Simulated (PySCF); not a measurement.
Method: delta-SCF UKS SCAN, pcX-2 on the ionised atom, pcseg-1 elsewhere, spin-free X2C in PySCF. Geometries: PBE0-D3(BJ)/def2-SVP; isolated species, one conformer each. Values against the vacuum level.

Question: Rank by computed C 1s binding energy, lowest first.
A. C2 in `[CH:1]#[C:2][CH2:3][S@@:4](=[O:5])[O-:6]`
B. C4 in `[C-:1]#[N+:2][C:3]#[CH:4]`
C. C5 in `[O:1]=[S:2]1(=[O:3])[CH2:4][CH2:5][CH2:6][CH2:7][CH2:8][CH2:9]1`
D. Carbon in `[SiH3]O[SiH]1OCCO1`

Answer: A (286.32 eV), C (291.27 eV), B (291.57 eV), D (292.53 eV).

The highest is bonded to O, C and 2 H, the lowest to C (triple bond) and C in a species of charge -1; the range is 6.21 eV.

Question: Rank by computed O 1s binding energy, lowest first.
A. Oxygen in `OCCO` (C2H6O2)
B. O4 in `[SiH3:1][O:2][SiH:3]1[O:4][CH2:5][CH2:6][O:7]1`
C. Oxygen in `O=S1(=O)CCCCCC1`
D. O6 in `[CH:1]#[C:2][CH2:3][S@@:4](=[O:5])[O-:6]`

Answer: D (531.02 eV), C (537.10 eV), B (538.18 eV), A (539.24 eV).

The highest is bonded to C and H, the lowest to S in a species of charge -1; the range is 8.22 eV.

The basis sets have no added diffuse functions, a weakness for anions.

Cost: 5 timed runs behind this (inputs of 5 to 21 atoms) took 8.6 s to 2.5 min of wall time each (median 35 s), on one thread of AMD EPYC 9B45 (where recorded). Some hosts were shared with other jobs.
